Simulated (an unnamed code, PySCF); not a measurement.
System: C$_{3}$H$_{2}$F$_{2}$O, charge 0, multiplicity 1. 
Geometry from a B3LYP-D3(BJ)/def2-TZVP (unnamed code) optimisation:
```xyz
8

F      0.3162     1.9561     0.2651
C     -0.1072     0.7109     0.0928
C      0.4181    -0.4980    -0.0596
F      1.5755    -1.0970    -0.1210
O     -0.7465    -1.2218    -0.1743
C     -1.4652     0.0739    -0.0133
H     -2.0781     0.0420     0.8852
H     -2.0498     0.2804    -0.9075
```

Dipole moments at this geometry, in debye (magnitudes).

```
level                program  dipole (D)
-------------------  -------  ----------
revPBE/def2-TZVPD    unnamed        1.58
B97M-V/def2-TZVPD    unnamed        1.61
PBE0/def2-TZVPD      unnamed        1.71
TPSSh/def2-TZVPD       PySCF        1.69
M06-2X/def2-TZVPD      PySCF        1.80
LC-wPBE/def2-TZVPD   unnamed        1.77
wB97M-V/def2-TZVPD   unnamed        1.71
wB97X-V/def2-TZVPD   unnamed        1.74
CCSD(T)/aug-cc-pVDZ  unnamed        1.74
```
